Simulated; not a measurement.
Basis sets compared for Si(NCO)4 (SiC₄N₄O₄). Total charge 0; singlet. Geometry r2SCAN-D4/def2-SVP. The program on 2 threads of AMD EPYC 7R13 on a shared host and a share (18 GiB) of an NVIDIA H100 80GB HBM3; times are rough, and most runs start from earlier orbitals.

```
atom   x (Å)   y (Å)   z (Å)
 Si1   0.000   0.000   0.000
  N2   0.402  -1.040  -1.277
  C3   0.677  -1.768  -2.194
  O4   0.946  -2.476  -3.084
  N5   0.747  -0.539   1.424
  C6   1.268  -0.908   2.443
  O7   1.776  -1.267   3.433
  N8  -1.682   0.010   0.213
  C9  -2.874   0.001   0.372
 O10  -4.033  -0.006   0.525
 N11   0.534   1.568  -0.359
 C12   0.928   2.674  -0.621
 O13   1.310   3.749  -0.874
```

Single mean-field runs in def2-TZVP are fitted with def2-universal-jkfit.

Binding counts from free atoms (Si triplet, N quartet, C triplet, O triplet) in the same basis, without a counterpoise term.

```
           level  functions  energy (Eh)  HOMO (eV)  LUMO (eV)  binding per atom (eV)  wall time
 PBE-D4/def2-SVP        186    -960.5997      -7.51      -1.29                   6.17      2.7 s
PBE0-D4/def2-SVP        186    -960.5926      -9.00      -0.39                   5.82      4.9 s
```

(1) Estimate the rows for PBE-D4/def2-TZVP (with forces), PBE0-D4/def2-TZVP.

Results:

(1) 
| level | functions | energy (Eh) | HOMO (eV) | LUMO (eV) | binding per atom (eV) | wall time |
| --- | --- | --- | --- | --- | --- | --- |
| PBE-D4/def2-TZVP (with forces) | 409 | -961.4804 | -7.72 | -1.57 | 6.08 | 2.4 s |
| PBE0-D4/def2-TZVP | 409 | -961.4720 | -9.14 | -0.62 | 5.76 | 2.2 s |
